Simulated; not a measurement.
Computed with an electronic-structure code on PBE0-D4/def2-TZVP structures; ΔE is electronic, products minus reactants. CCSD(T)/CBS adds triple-zeta CCSD(T) − MP2 to the extrapolated MP2 energy (def2 sets, frozen cores). DFT in def2-TZVPP. def2 core potentials past Kr. For Hf, Se outer-core shells are correlated without core-valence functions, which leaves a few kJ/mol of doubt a bond. Scalar relativity is left out up to krypton. One conformer a species, not always the lowest.

`CC[O][Hf]([Cl])([N](C)C)[N](C)C` + `C[SeH]` → `CC[Se]C` + `C[N](C)[Hf]([OH])([Cl])[N](C)C`  (substitution at a C–O bond)

```tsv
level	ΔE (kJ/mol)
r2SCANh	-32.4
r2SCAN0	-32.9
```

Question: What does CCSD(T)/CBS give? (Best estimate.)

Answer: The calculation gave: -35.6 kJ/mol. The listed levels differ from it by 3.2, 2.7 kJ/mol.

Largest T1 diagnostic among the species: 0.014.

In def2-TZVPP, CCSD(T) changes the Hartree–Fock value by −6.5 kJ/mol (the triples alone add −0.2 kJ/mol) and MP2 changes it by −15.9 kJ/mol. Leaving LDA and LC-ωPBE aside and taking each functional with its dispersion term where it has one, the values, not all of them listed here, spread over 10.7 kJ/mol, from PBE-QIDH to CAM-B3LYP-D4. LDA lies +6.1 kJ/mol from PBE without D4.

CCSD(T)/CBS has its own doubt, a few kJ/mol and more with outer-core shells, so smaller differences from it don't rank the levels.

Wall times of runs on species here (6 to 28 atoms): PBE0-D4/def2-TZVPP single point (4 runs), 1.5 to 3.7 s each on 2 to 11 threads, plus one NVIDIA H100 GPU for 2 of the runs; PBE0-D4/def2-TZVP vibrational analysis (2 runs), 43 s to 2.8 min each on 2 to 4 threads. They ran on AMD EPYC 7R13 or Arm Neoverse V1 (where recorded). Some hosts and some GPUs were shared with other jobs. The program was a development build.
